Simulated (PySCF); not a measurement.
Mapped SMILES: `[NH2:1][C:2](=[O:3])[N:4]1[N:5]=[CH:6][c:7]2[cH:8][cH:9][s:10][c:11]2[B:12]1[OH:13]`. Hydrogens are named by the atom that carries them.

Geometry: PBE0-D3(BJ)/def2-SVP; GIAO shifts from PySCF 2.14, gas phase, non-relativistic, averaged over equivalent atoms.

At PBE0/pcSseg-1 (258 basis functions, 100 s wall time on 1 thread of an Intel Xeon 6975P-C, shared host):
```json
{"atoms": "N5", "δ (ppm)": "339.2"}
{"atoms": "N4", "δ (ppm)": "213.1"}
{"atoms": "N1", "δ (ppm)": "96.9"}
{"atoms": "C2", "δ (ppm)": "164.6"}
{"atoms": "C7", "δ (ppm)": "146.8"}
{"atoms": "C11", "δ (ppm)": "146.6"}
{"atoms": "C9", "δ (ppm)": "143.2"}
{"atoms": "C6", "δ (ppm)": "137.7"}
{"atoms": "C8", "δ (ppm)": "129.5"}
{"atoms": "O3", "δ (ppm)": "294.0"}
{"atoms": "O13", "δ (ppm)": "130.9"}
{"atoms": "S10", "δ (ppm)": "243.1"}
{"atoms": "B12", "δ (ppm)": "25.6"}
{"atoms": "H(O13)", "δ (ppm)": "10.47"}
{"atoms": "H(C6)", "δ (ppm)": "7.89"}
{"atoms": "H(C9)", "δ (ppm)": "7.68"}
{"atoms": "H(C8)", "δ (ppm)": "7.39"}
{"atoms": "H(N1)", "δ (ppm)": "5.94"}
```

δ = σ(ref) − σ, references computed at the same level: 15N (σref 265.67) against NH3; TMS for 13C (σref 184.41) and 1H (σref 31.27); 17O (σref 334.56) against H2O; 33S (σref 495.66) vs CS2; 11B (σref 100.73) vs BF3·OEt2.

Question: Estimate the result of repeating the calculation with mPW1PW91/pcSseg-2.

Answer: 
| atoms | δ at mPW1PW91/pcSseg-2 | change |
| --- | --- | --- |
| N5 | 342.4 | +3.2 |
| N4 | 215.1 | +2.0 |
| N1 | 93.7 | -3.2 |
| C2 | 169.6 | +5.0 |
| C7 | 153.1 | +6.3 |
| C11 | 152.3 | +5.7 |
| C9 | 148.1 | +4.9 |
| C6 | 141.7 | +4.0 |
| C8 | 133.5 | +4.0 |
| O3 | 290.8 | -3.2 |
| O13 | 124.1 | -6.8 |
| S10 | 266.8 | +23.7 |
| B12 | 26.5 | +0.9 |
| H(O13) | 10.73 | +0.26 |
| H(C6) | 8.03 | +0.14 |
| H(C9) | 7.88 | +0.20 |
| H(C8) | 7.49 | +0.10 |
| H(N1) | 6.25 | +0.31 |

Shifts are taken against calculated references (same method and geometry level): NH3 for 15N (260.49 ppm); 13C (183.53 ppm), 1H (31.29 ppm) vs TMS; 17O (327.10 ppm) against H2O; 33S (499.37 ppm) against CS2; 11B (99.12 ppm) vs BF3·OEt2.

The largest change is at S10 (aromatic ring sulfur). Cost: 559 basis functions, 7.1 min wall time on 1 thread of an Intel Xeon 6975P-C, shared host. The order of the carbon signals is the same at both levels.

A carbon bonded to boron is broadened by the quadrupolar boron nucleus and is often missing from a measured spectrum. The C=O carbon of an acid or of an amide with N–H lies up to 10 ppm further downfield in solution, through hydrogen bonding that the calculation lacks. Unscaled 17O shifts of doubly bonded oxygen tend to come out too high, by tens of ppm or more. Experimental scales use liquid or dissolved standards, which lie at an offset from isolated NH3 (liquid NH3: subtract about 20 ppm) and H2O (liquid H2O: subtract about 36 ppm). Unscaled 15N shifts of sp2 nitrogen come out 20 to 40 ppm too high even then.
